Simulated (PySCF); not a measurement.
## Finite-field polarisability of Ir(2+) (iridium, charge +2)

[Xe] 4f14 5d7, high-spin 4F determinant. Computed with PySCF 2.14 in x2c-TZVPPall with one added diffuse shell each of s, p, d, f type (12s8p8d4f1g, 113 functions), with the spin-free X2C one-electron Hamiltonian (Gaussian nucleus). Frozen: [Xe] 4f14. Energy changes in a uniform field (μhartree):

| axis | F (au) | HF | MP2 | CCSD | CCSD(T) |
| --- | --- | --- | --- | --- | --- |
| x | 0.0046 | -100.695 | -104.503 | -105.207 | -106.159 |
| x | 0.0092 | -402.885 | -418.139 | -420.947 | -424.754 |
| y | 0.0046 | -100.695 | -104.503 | -105.208 | -106.159 |
| y | 0.0092 | -402.885 | -418.139 | -420.947 | -424.754 |
| z | 0.0046 | -100.699 | -104.509 | -105.214 | -106.166 |
| z | 0.0092 | -402.956 | -418.230 | -421.057 | -424.873 |

Task: Derive α along x at CCSD(T) from the two fields.

Result: With ΔE = −αF²/2 − γF⁴/24, α = −(16 ΔE(F) − ΔE(2F))/(6F²) = 10.03 bohr³.

Task: And the mean polarisability at each level?

Result: HF 9.517, MP2 9.876, CCSD 9.943, CCSD(T) 10.03 bohr³.

Spin-orbit coupling, absent here, splits the open shell strongly.
